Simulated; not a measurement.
Rf+, 103 electrons, occupied as [Rn] 5f14 6d1 7s2. Method: Dirac Kohn-Sham, PBE, spin-unpolarised, spherical densities, finite nucleus; open shells fill j = l - 1/2 first; Fermi nuclear charge, rms radius 5.95 fm (estimated from 0.836 A^(1/3) + 0.57 fm); computed with a radial shooting solver on a logarithmic mesh with Libxc functionals.

Normalised radial functions P(r) = r R(r) (large component), r in bohr:

r           6s1/2    6d3/2
0.001701   0.1346   0.0001
0.002343   0.1503   0.0003
0.003201   0.1602   0.0005
0.004373   0.1595   0.0010
0.005974   0.1413   0.0020
0.008228   0.0964   0.0042
0.01124    0.0218   0.0085
0.01536   -0.0787   0.0168
0.02115   -0.1832   0.0324
0.02889   -0.2341   0.0580
0.03947   -0.1688   0.0946
0.05435    0.0417   0.1341
0.07425    0.2755   0.1473
0.1014     0.2896   0.0942
0.1386    -0.0538  -0.0403
0.1908    -0.4312  -0.1830
0.2607    -0.2230  -0.1670
0.3562     0.4409   0.0600
0.4905     0.5503   0.2917
0.6701    -0.2786   0.2172
0.9155    -1.0541  -0.1501
1.261     -1.0127  -0.5374
1.722     -0.5166  -0.7030
2.353     -0.1486  -0.6398
3.215     -0.0223  -0.4454
4.427     -0.0013  -0.2241
6.048     0.0000  -0.0781
8.262     0.0000  -0.0159

6s1/2: eigenvalue -84.688 eV, 5 radial nodes at r = 0.0121, 0.0516, 0.134, 0.291, 0.615 bohr, <r> = 1.14 bohr, 90 % of the charge inside 1.63 bohr. 6d3/2: eigenvalue -9.932 eV, 3 radial nodes at r = 0.128, 0.333, 0.818 bohr, <r> = 2.36 bohr, 90 % of the charge inside 3.68 bohr.

Cost: the run behind this needed 0.23 s (wall time) on one thread (processor not recorded).
